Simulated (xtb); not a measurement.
xtb input (GFN1-xTB):

```bash
xtb mol.xyz --gfn 1 --sp --chrg 0 --uhf 1
```
mol.xyz:
```
9

C      1.76495312    -0.52704379    -0.61874278
O      0.47741346    -0.82792767    -0.31279257
B     -0.43253090     0.09357242     0.13690422
O     -0.02789495     1.39295504     0.31667125
O     -1.69004958    -0.39492318     0.36924791
H      2.38187271    -1.37128533    -0.87708913
H      2.14537886     0.45868757    -0.40013827
H     -0.69508657     2.00523403     0.63405659
H     -2.33498076     0.24093079     0.68609380
```

Output:

```
           -------------------------------------------------
          |                Calculation Setup                |
           -------------------------------------------------

           -------------------------------------------------
          |                 G F N 1 - x T B                 |
           -------------------------------------------------

        Reference                      10.1021/acs.jctc.7b00118
      * Hamiltonian:
        H0-scaling (s, p, d)           1.850000    2.250000    2.000000
        zeta-weighting                 0.000000
      * Dispersion:
        s8                             2.400000
        a1                             0.630000
        a2                             5.000000
        s9                             0.000000
      * Repulsion:
        kExp                           1.500000
        rExp                           1.000000
      * Coulomb:
        alpha                          2.000000
        third order                    atomic
        anisotropic                    false
      * Halogen bond correction:
        rad-scale                      1.300000
        damping                        0.440000

          ...................................................
          :                      SETUP                      :
          :.................................................:
          :  # basis functions                  28          :
          :  # atomic orbitals                  28          :
          :  # shells                           18          :
          :  # electrons                        29          :
          :  # halogen bonds                     0          :
          :  max. iterations                   250          :
          :  Hamiltonian                  GFN1-xTB          :
          :  restarted?                      false          :
          :  GBSA solvation                  false          :
          :  PC potential                    false          :
          :  electronic temp.          300.0000000     K    :
          :  accuracy                    1.0000000          :
          :  -> integral cutoff          0.2500000E+02      :
          :  -> integral neglect         0.1000000E-07      :
          :  -> SCF convergence          0.1000000E-05 Eh   :
          :  -> wf. convergence          0.2000000E-04 e    :
          :  Broyden damping             0.4000000          :
          :  net charge                          0          :
          :  unpaired electrons                  1          :
          ...................................................

 iter      E             dE          RMSdq      gap      omega  full diag
   1    -19.8340772 -0.198341E+02  0.846E+00    4.94       0.0  T
   2    -19.9681850 -0.134108E+00  0.465E+00    4.87       1.0  T
   3    -19.9689136 -0.728628E-03  0.157E+00    4.68       1.0  T
   4    -19.9696501 -0.736458E-03  0.272E-01    4.53       1.0  T
   5    -19.9704178 -0.767702E-03  0.436E-02    4.55       1.0  T
   6    -19.9704254 -0.766432E-05  0.810E-03    4.56       4.1  T
   7    -19.9704259 -0.436402E-06  0.383E-03    4.57       8.7  T
   8    -19.9704260 -0.136949E-06  0.104E-03    4.57      31.9  T
   9    -19.9704260 -0.112912E-07  0.271E-05    4.57    1228.8  T
  10    -19.9704260  0.125802E-10  0.412E-05    4.57     809.8  T

   *** convergence criteria satisfied after 10 iterations ***

         #    Occupation            Energy/Eh            Energy/eV
      -------------------------------------------------------------
         1        2.0000           -0.7894035             -21.4808
       ...           ...                  ...                  ...
         9        2.0000           -0.5688835             -15.4801
        10        2.0000           -0.5523401             -15.0299
        11        2.0000           -0.5344315             -14.5426
        12        2.0000           -0.5203006             -14.1581
        13        2.0000           -0.5167974             -14.0628
        14        2.0000           -0.4765806             -12.9684
        15        1.0000           -0.3154305              -8.5833 (HOMO)
        16                         -0.1473792              -4.0104 (LUMO)
        17                         -0.1316645              -3.5828
        18                         -0.0984828              -2.6799
        19                         -0.0907716              -2.4700
        20                         -0.0544418              -1.4814
       ...                                ...                  ...
        28                          0.6793642              18.4864
      -------------------------------------------------------------
                  HL-Gap            0.1680513 Eh            4.5729 eV
             Fermi-level           -0.3137052 Eh           -8.5364 eV

 SCC (total)                   0 d,  0 h,  0 min,  0.005 sec
 SCC setup                      ...        0 min,  0.000 sec (  1.755%)
 Dispersion                     ...        0 min,  0.000 sec (  0.647%)
 classical contributions        ...        0 min,  0.000 sec (  0.361%)
 integral evaluation            ...        0 min,  0.001 sec ( 24.015%)
 iterations                     ...        0 min,  0.001 sec ( 27.873%)
 molecular gradient             ...        0 min,  0.002 sec ( 43.270%)
 printout                       ...        0 min,  0.000 sec (  1.919%)

         :::::::::::::::::::::::::::::::::::::::::::::::::::::
         ::                     SUMMARY                     ::
         :::::::::::::::::::::::::::::::::::::::::::::::::::::
         :: total energy             -19.830647417118 Eh    ::
         :: gradient norm              0.018478010719 Eh/a0 ::
         :: HOMO-LUMO gap              4.572909833410 eV    ::
         ::.................................................::
         :: SCC energy               -19.970426012137 Eh    ::
         :: -> electrostatic           0.113466151680 Eh    ::
         :: repulsion energy           0.141842366868 Eh    ::
         :: dispersion energy         -0.002063771849 Eh    ::
         :: halogen bond corr.         0.000000000000 Eh    ::
         :: add. restraining           0.000000000000 Eh    ::
         :: total charge               0.000000000000 e     ::
         :::::::::::::::::::::::::::::::::::::::::::::::::::::

           -------------------------------------------------
          |                Property Printout                |
           -------------------------------------------------

    * Orbital Energies and Occupations

         #    Occupation            Energy/Eh            Energy/eV
      -------------------------------------------------------------
         1        2.0000           -0.7894035             -21.4808
       ...           ...                  ...                  ...
         3        2.0000           -0.7793062             -21.2060
         4        2.0000           -0.6803272             -18.5126
         5        2.0000           -0.6456054             -17.5678
         6        2.0000           -0.6139906             -16.7075
         7        2.0000           -0.5899362             -16.0530
         8        2.0000           -0.5880806             -16.0025
         9        2.0000           -0.5688835             -15.4801
        10        2.0000           -0.5523401             -15.0299
        11        2.0000           -0.5344315             -14.5426
        12        2.0000           -0.5203006             -14.1581
        13        2.0000           -0.5167974             -14.0628
        14        2.0000           -0.4765806             -12.9684
        15        1.0000           -0.3154305              -8.5833 (HOMO)
        16                         -0.1473792              -4.0104 (LUMO)
Note: The following floating-point exceptions are signalling: IEEE_DENORMAL
normal termination of xtb
        17                         -0.1316645              -3.5828
        18                         -0.0984828              -2.6799
        19                         -0.0907716              -2.4700
        20                         -0.0544418              -1.4814
        21                          0.1542298               4.1968
        22                          0.2371386               6.4529
        23                          0.3043094               8.2807
        24                          0.3227362               8.7821
        25                          0.3617017               9.8424
        26                          0.4214381              11.4679
       ...                                ...                  ...
        28                          0.6793642              18.4864
      -------------------------------------------------------------
                  HL-Gap            0.1680513 Eh            4.5729 eV
             Fermi-level           -0.3137052 Eh           -8.5364 eV

  Mulliken/CM5 charges         n(s)   n(p)   n(d)
     1C     0.12651  0.06199   0.992  2.882  0.000
     2O    -0.40540 -0.42303   1.654  4.751  0.000
     3B     0.70831  0.57983   0.707  1.585  0.000
     4O    -0.58838 -0.73362   1.676  4.912  0.000
     5O    -0.57295 -0.71328   1.672  4.901  0.000
     6H     0.02221  0.08322   0.978  0.000  0.000
     7H     0.02464  0.09021   0.975  0.000  0.000
     8H     0.34366  0.52829   0.656  0.000  0.000
     9H     0.34141  0.52638   0.659  0.000  0.000

Wiberg/Mayer (AO) data.
largest (>0.10) Wiberg bond orders for each atom

 ---------------------------------------------------------------------------
     #   Z sym  total        # sym  WBO       # sym  WBO       # sym  WBO
 ---------------------------------------------------------------------------
     1   6 C    3.193 --     2 O    1.146     6 H    0.985     7 H    0.981
     2   8 O    2.284 --     1 C    1.146     3 B    1.040
     3   5 B    3.241 --     5 O    1.077     4 O    1.058     2 O    1.040
     4   8 O    2.040 --     3 B    1.058     8 H    0.872
     5   8 O    2.053 --     3 B    1.077     9 H    0.875
     6   1 H    1.016 --     1 C    0.985
     7   1 H    1.009 --     1 C    0.981
     8   1 H    0.890 --     4 O    0.872
     9   1 H    0.892 --     5 O    0.875
 ---------------------------------------------------------------------------

Topologies differ in total number of bonds
Writing topology from bond orders to xtbtopo.mol

 dipole moment from electron density (au)
     X       Y       Z
  -0.7394   1.3463   0.5582  total (Debye):    4.154

           -------------------------------------------------
          | TOTAL ENERGY              -19.830647417118 Eh   |
          | GRADIENT NORM               0.018478010719 Eh/α |
          | HOMO-LUMO GAP               4.572909833410 eV   |
           -------------------------------------------------

------------------------------------------------------------------------
------------------------------------------------------------------------
 total:
 SCF:
```
